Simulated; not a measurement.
Input (B97M-V/def2-TZVPD):

Input:
```yaml
crystal:
  periodic: [false, false, false]
  atoms:
    - {symbol: Zn, position_ang: [-0.04728173, -0.00765725, 0.00429104]}
    - {symbol: H, position_ang: [0.95090284, -1.33051051, 0.01937606]}
    - {symbol: H, position_ang: [0.46754920, 1.56022813, -0.14810737]}
basis:
  gaussian:
    orbitals: def2-TZVPD
hamiltonian:
  xc: {name: B97M-V}
total_charge: -1
magnetization: {spin_polarized: true, initial_magnetization: 1}
output: {forces: true}
```

Output:

```
WARN dft: RAYON_NUM_THREADS=1 ignored (pool sized by the plan → 1); use --threads N
Functional definition: B97M-V
integrals: 0.02 GiB planned
566 factors; their error is unknown
mean field: 0.28 GiB planned
mean field evaluation 1: about -48437.8675 eV, gradient 4.2e1 eV
mean field evaluation 2: about -48428.5410 eV, gradient 9.3e1 eV
mean field evaluation 4: about -48441.6328 eV, gradient 2.2e0 eV
mean field evaluation 8: about -48441.6582 eV, gradient 2.8e-2 eV
mean field evaluation 16: about -48441.6582 eV, gradient 5.6e-5 eV
mean field evaluation 32: about -48441.5384 eV, gradient 3.3e0 eV
mean field -48441.65818320 eV, -1780.1981032974 hartree, gradient 5.6e-5 eV, S^2 0.750899; 5 other end points of the search recorded, 0 dependent functions left out
the calculation of the forces begins
reference -48441.65824843 eV, -1780.1981056944 hartree; 17, 16 occupied and 52, 53 virtual orbitals, 566 factors
Total energy: -48441.65824843 eV, -1780.1981056944 hartree
Atom 0 at    -0.047282    -0.007657     0.004291 Å, force     0.186328     0.030176    -0.016910 eV/Å
Atom 1 at     0.950903    -1.330511     0.019376 Å, force    -0.085779    -0.059256     0.011014 eV/Å
Atom 2 at     0.467549     1.560228    -0.148107 Å, force    -0.100549     0.029080     0.005896 eV/Å
Dipole moment:    -0.022240    -0.003602     0.002018 e Å
```
